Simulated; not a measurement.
All-electron atom: Tm3+ in [Xe] 4f12.

All-electron calculation, scalar-relativistic Kohn-Sham, PBEsol, spin-unpolarised, spherical densities, finite nucleus; Fermi nuclear charge, rms radius 5.2256 fm. Program: a radial shooting solver on a logarithmic mesh with Libxc functionals.

Energy parts (hartree):
| part | energy |
|---|---|
| total | -13560.0797 |
| kinetic | 14734.7232 |
| electron-nucleus | -33250.6987 |
| Hartree | 5235.6937 |
| exchange-correlation | -279.7978 |

Orbitals (lengths in bohr, moments of r in powers of bohr):
orbital,occ.,eigenvalue (hartree),<r^4>
1s,2,-2178.695,8.088e-07
2s,2,-368.6373,0.0001250
2p,6,-325.7184,0.00009547
3s,2,-83.81782,0.004701
3p,6,-70.81754,0.004975
3d,10,-54.74315,0.003890
4s,2,-17.49807,0.1137
4p,6,-13.22059,0.1507
4d,10,-7.53617,0.2326
4f,12,-1.31540,1.454
5s,2,-3.08366,3.958
5p,6,-2.06864,7.741
5d,0,-0.91793,39.62
6s,0,-0.87281,128.9

The highest occupied level is 4f at -35.794 eV. Summed over all electrons, <r^2> = 32.76 bohr^2, which gives a Langevin (diamagnetic) susceptibility term of -25.9 x 10^-6 cm^3/mol. For comparison, the ionisation energy in NIST's Atomic Spectra Database is 42.41 eV (semi-empirical). In exact Kohn-Sham theory the highest level is minus the ionisation energy, but local and semilocal functionals leave it too shallow, through self-interaction and a potential that decays too fast; potentials with the right tail come closer. The electron density at the nucleus is 1.001e+06 e/bohr^3 (large components only).

Beside tabulated values, note that spin-unpolarised runs miss the spin-polarisation part of the exchange energy of open shells.

Timing: the run behind this took 0.18 s of wall time on one thread (processor not recorded).
